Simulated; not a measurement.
InCl2(CCH) (C₂HCl₂In) was relaxed with r2SCAN-D4 (def2-SVP) in these states: charge +1 doublet, neutral singlet. The geometries follow in no particular order.

In the def2 sets In takes a core potential; there is no spin–orbit coupling.

A:

Cartesian coordinates in Å:
```
In 1.220 -0.069 -0.245
Cl 2.348 1.712 -1.259
Cl 2.461 -1.978 0.294
C -0.844 0.047 0.169
C -2.062 0.114 0.414
H -3.124 0.173 0.627
```

B:

```xyz
6

In   -0.382    0.318   -1.092
Cl    0.322    2.275   -2.146
Cl   -1.878   -0.963   -2.338
C     0.270   -0.234    0.791
C     0.663   -0.556    1.902
H     1.006   -0.841    2.882
```

Task: Judge from the bond lengths which geometry belongs to which state (an estimate).

Result: A is the charge +1 doublet (In1–C4 2.108 Å, C4–C5 1.244 Å, In1–Cl2 2.340 Å); B is the neutral singlet (In1–C4 2.067 Å, C4–C5 1.222 Å, In1–Cl2 2.331 Å).

Timing: of two timed runs behind this (r2SCAN-D4/def2-SVP relaxation; inputs of 6 atoms), the shorter took 9 s of wall time and the longer 78 s, on 4 threads of Arm Neoverse V2. The hosts were shared with other jobs. The program was a development build.
